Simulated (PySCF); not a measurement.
Match the calculated data to a structure.

| technique | computed result |
| --- | --- |
| Triplet | lowest triplet excitation (Tamm–Dancoff): 5.73 eV [TDA CAM-B3LYP/def2-SVPD] |
| 1H NMR | chemical shifts (computed TMS as zero) by class: 5.12 (2 H), 4.02 (1 H), 1.29 (6 H) ppm [GIAO PBE0/pcSseg-1] |
| 13C NMR | chemical shifts (computed TMS as zero) by class: 80.7 (1 C), 26.5 (2 C) ppm [GIAO PBE0/pcSseg-1] |
| Dipole | 1.85 D [CAM-B3LYP/def2-SVPD] |
| XPS | B1s 196.4, C1s 290.8 (×2), C1s 292.4, O1s 538.7 eV [ΔSCF SCAN, pcX-2 on the ionised atom, pcseg-1 elsewhere, spin-free X2C] |
| Rotational structure | rotational constants A, B, C: 7.649, 3.913, 2.936 GHz [PBE0-D3(BJ)/def2-SVP] |
| NMR, other nuclei | isotropic shieldings of nuclei other than C and H, by class: 55 (1 B), 61 (1 O) ppm [GIAO PBE0/pcSseg-1] |

Gas-phase values; electronic properties from PySCF, density fitting. Levels stand in brackets. Isolated species at its PBE0-D3(BJ)/def2-SVP geometry (one conformer only). Each NMR value is the plain mean over a class of atoms that symmetry, rotation or inversion makes alike.

**Question.** Which candidate is it?
A. `CB(O)O` (methylboronic acid)
B. `COB(C)C` (BMe2(OMe))
C. `[H]B([H])OC(C)C` (BH2(OiPr))

**Answer.** C. It is `[H]B([H])OC(C)C`. 3 carbons fall into 2 classes; from least to most shielded: carbon bonded to 2 C, O and H (80.7 ppm), carbon bonded to C and 3 H (26.5 ppm, 2 C). Hydrogen classes from least to most shielded: 2 H on a boron bonded to O and 2 H (5.12 ppm), 1 H on a carbon bonded to 2 C, O and H (4.02 ppm), 6 H on 2 like atoms (carbon bonded to C and 3 H) (1.29 ppm). The other shieldings belong to: 55 ppm, boron bonded to O and 2 H; 61 ppm, oxygen bonded to B and C. The core levels belong to: B1s 196.4 eV, boron bonded to O and 2 H; C1s 290.8 eV, carbon bonded to C and 3 H; C1s 292.4 eV, carbon bonded to 2 C, O and H; O1s 538.7 eV, oxygen bonded to B and C. One atom of each topological class was ionised and stands for its class. The hole state at 196.4 eV has ⟨S²⟩ = 0.83 against 0.75, so that value is less sure. By its constants the optimised geometry is an asymmetric top.

The others, at the same levels:
- `COB(C)C` fails: its computed core binding energies are B1s 196.0, C1s 290.0 (×2), C1s 292.3, O1s 538.4 eV, rotational constant A is 7.282 GHz (against 7.649 GHz) and smallest rotational constant is 2.573 GHz (against 2.936 GHz).
- `CB(O)O` fails: it has 5 hydrogens where the 1H data count 9; its computed 13C shifts are 0.2 (1 C) ppm, core binding energies are B1s 197.4, C1s 290.6, O1s 539.0 (×2) eV and 1H shifts are 3.44 (2 H), 0.11 (3 H) ppm.

Each candidate is one conformer, not necessarily the lowest. Dipoles, sizes and rotational constants follow the conformer. The torsions of the flexible species, by atom-mapped SMILES:
- `[CH3:1][B:2]([OH:3])[OH:4]`: H–O3–B2–C1 -2°, H–O4–B2–C1 2°

Run times: 8 timed runs behind this (inputs of 9 to 14 atoms) needed 4.3 to 37 s of wall time each (median 21 s), on one thread of Arm Neoverse V1 or Arm Neoverse V2 (where recorded). Of these: PBE0/pcSseg-1 NMR shielding (2 runs, 9 to 14 atoms), 4.3 to 14 s each; TDDFT CAM-B3LYP/def2-SVPD (14 atoms), 28 s; PBE0-D3(BJ)/def2-SVP geometry optimisation (2 runs, 14 atoms), 20 to 37 s each. This isn't a like-for-like benchmark. Some hosts were shared, so the times are rough.
